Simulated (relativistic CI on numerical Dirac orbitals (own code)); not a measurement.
Radial Dirac CI calculation of U6+: levels, rates and radial parameters.

Command:

```sh
python run_levels.py task.json out
```

Input:

```
atom U  Z=92  charge=6  electrons=86
nucleus A=238  rms_radius_fm=5.8571
hamiltonian dirac-coulomb  breit=on  qed=on  c_scale=1
orbitals kli  potential=per-configuration
slater_scale 1
correlation none
mixing on
configurations
  [Xe] 4f14 5d10 6s2 6p6
  [Xe] 4f14 5d10 5f2 6s2 6p4
  [Xe] 4f14 5d10 5f 6s2 6p5
  [Xe] 4f14 5d10 6s2 6p5 6d
  [Xe] 4f14 5d10 6s2 6p4 6d2
  [Xe] 4f14 5d10 6s2 6p5 6f
  [Xe] 4f14 5d10 5f 6s2 6p4 6d
  [Xe] 4f14 5d10 6s 6p6 6d
  [Xe] 4f14 5d10 6s2 6p5 7s
  [Xe] 4f14 5d10 5f2 6p6
  [Xe] 4f14 5d10 6s2 6p5 6g
  [Xe] 4f14 5d10 6s2 6p5 7p
  [Xe] 4f14 5d10 5f 6s 6p6
  [Xe] 4f14 5d10 5f2 6s 6p5
  [Xe] 4f14 5d10 6s2 6p4 6f2
  [Xe] 4f14 5d10 6s 6p6 6f
  [Xe] 4f14 5d10 5f 6s2 6p4 6f
  [Xe] 4f14 5d10 5f 6s2 6p4 7s
  [Xe] 4f14 5d10 6s2 6p5 7d
  [Xe] 4f14 5d10 6p6 6d2
end
```

Hardware: one thread of Neoverse-N1, on a shared host. Rates were computed among at most 500 levels.

**Question.** How large is the problem, and how long does it take?

**Answer.** 1392 determinants at the lowest M give 1392 levels; 180 SCF iterations in all; about 5.1 s of CPU and 0.13 GiB at the peak.
